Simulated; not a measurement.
Results of a calculation; reference values are marked as such.
No LXXXVI, 17 electrons, occupied as [Ne] 3s2 3p5. Code: a radial shooting solver on a logarithmic mesh with Libxc functionals. Model: Dirac Kohn-Sham, exchange-only PBE, spin-unpolarised, spherical densities, finite nucleus; open shells fill j = l - 1/2 first; Fermi nuclear charge, rms radius 5.9 fm (estimated from 0.836 A^(1/3) + 0.57 fm).

Normalised radial functions P(r) = r R(r) (large component), r in bohr:

```
   r/bohr * 2s1/2, o 3s1/2, + 3p3/2 (the largest magnitude, 4.58, reaches the edge; | marks zero, & curves that meet)
0.0006118                             +   o  *
0.0008425                             +   o   *
  0.00116                             +    o    *
 0.001598                             +     o     *
   0.0022                             +      o     *
  0.00303                             |+      o      *
 0.004207                             |+      o      *
 0.005793                             | +    o      *
 0.007978                             |   +o      *
  0.01099                             | o   &
  0.01513                          &  |       +
  0.02083                *    o       |         +
  0.02869      *           o          |          +
  0.03983  *                o         |        +
  0.05485     *                      o| +
  0.07554              *     +        |          o
    0.104            +          *     |                  o
   0.1433            +               *|               o
   0.1973                    +        *       o
   0.2717                          +  * o
   0.3771                             &
```

2s1/2: eigenvalue -37085 eV, 1 radial node at r = 0.0138 bohr, <r> = 0.0475 bohr, 90 % of the charge inside 0.0758 bohr. 3s1/2: eigenvalue -14623.5 eV, 2 radial nodes at r = 0.0129, 0.0571 bohr, <r> = 0.119 bohr, 90 % of the charge inside 0.175 bohr. 3p3/2: eigenvalue -12536.1 eV, 1 radial node at r = 0.0585 bohr, <r> = 0.127 bohr, 90 % of the charge inside 0.190 bohr.

Run time: the calculation behind this needed 0.05 s of wall time on one thread (processor not recorded).
